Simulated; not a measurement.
Computed with an electronic-structure code on PBE0-D4/def2-TZVP structures; ΔE is electronic, products minus reactants. CCSD(T)/CBS is the MP2 limit (def2-TZVPP, def2-QZVPP) plus CCSD(T) − MP2 in def2-TZVPP, frozen cores. This one scheme is used for every species. Functionals use def2-TZVPP. B3LYP here is the variant with VWN-RPA as its local correlation; programs differ in this. One conformer a species, not always the lowest.

Reaction (silylene formation by 1,1-elimination): `N[SiH2]CS[SiH3]` → `NCS[SiH3]` + `[SiH2]`

Question: Is it downhill or uphill in electronic energy at CCSD(T)/CBS, and by how much? (Estimate.)

Answer: Computed: Uphill: ΔE = +361.6 kJ/mol.

Question: What do these levels give: PBE0-D4, B3LYP-D4, ωB97M-V, r2SCAN, B3LYP, CCSD/CBS(def2)? (Best estimate.)

Answer: The calculation gave: PBE0-D4 366.0, B3LYP-D4 353.4, ωB97M-V 356.3, r2SCAN 376.2, B3LYP 336.6, CCSD/CBS(def2) 357.7 kJ/mol.

Largest T1 diagnostic among the species: 0.014.

The D4 term adds +16.7 kJ/mol with B3LYP and +9.2 kJ/mol with PBE0; it sums over pairs of atoms, weighted by their polarisabilities, and B3LYP, whose exchange is more repulsive, gets the larger term. From PBE to PBE0 (25 % exact exchange), in def2-TZVPP and without D4, ΔE moves by +13.8 kJ/mol. In def2-TZVPP, CCSD(T) changes the Hartree–Fock value by +13.2 kJ/mol (the triples alone add +4.0 kJ/mol) and MP2 changes it by +40.3 kJ/mol.

Wall-clock times of runs on species here (3 to 14 atoms): PBE0-D4/def2-TZVPP single point (3 runs), 0.25 to 2.2 s each on 2 to 4 threads, plus one NVIDIA H100 GPU for one of the runs; PBE0-D4/def2-TZVP vibrational analysis (2 runs), 0.9 s to 1.7 min each on 2 to 4 threads. They ran on AMD EPYC 7R13 or Intel Xeon at 2.6 GHz (where recorded). Some hosts and some GPUs were shared, and the program was a development build.
